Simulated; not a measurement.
C$_{2}$H$_{7}$AlSSi (`C[SiH]1[CH2][Al]1[SH]`). Charge 0, multiplicity 1.

```xyz
12

C    -1.415    0.479   -1.604
Si    0.178    0.483   -0.619
C     0.119    0.711    1.288
Al    1.115   -0.933    0.966
S     2.142   -2.456    2.138
H    -1.234    0.151   -2.630
H    -1.842    1.486   -1.635
H    -2.149   -0.194   -1.156
H     1.162    1.428   -1.223
H    -0.866    0.410    1.675
H     0.401    1.662    1.737
H     2.387   -3.227    1.064
```

Problem. What are the harmonic wavenumbers in cm⁻¹ at PBE0-D4/def2-TZVP (finite differences of forces, unscaled)? (Estimate.)

Solution. The calculation gave: 65, 105, 134, 145, 181, 255, 310, 371, 470, 581, 588, 620, 651, 696, 752, 804, 837, 855, 899, 1266, 1344, 1444, 1447, 2184, 2706, 3026, 3047, 3130, 3144, 3146.

Problem. Is this a minimum?

Solution. Yes, all 30 modes are real.

Problem. Give the ideal-gas thermochemistry at 298.15 K and 1 bar (rigid rotor, harmonic oscillator; point group C1, symmetry number 1).

Solution. Zero-point energy 210.6 kJ/mol; H(298) − E = 236.3 kJ/mol; entropy 385.1 J/(mol·K), of which translation 168.4, rotation 118.3, vibration 98.5; G(298) − E = 121.5 kJ/mol. Modes under 100 cm⁻¹ are hindered rotations or soft bends, so the harmonic entropy is rough.

Wall-clock times of runs on this molecule (12 atoms): PBE0-D4/def2-TZVP relaxation, 35 s; PBE0-D4/def2-TZVP vibrational analysis, 2.3 min. They ran on 4 threads of Arm Neoverse V1 (where recorded). Some hosts were shared with other jobs. The program was a development build.
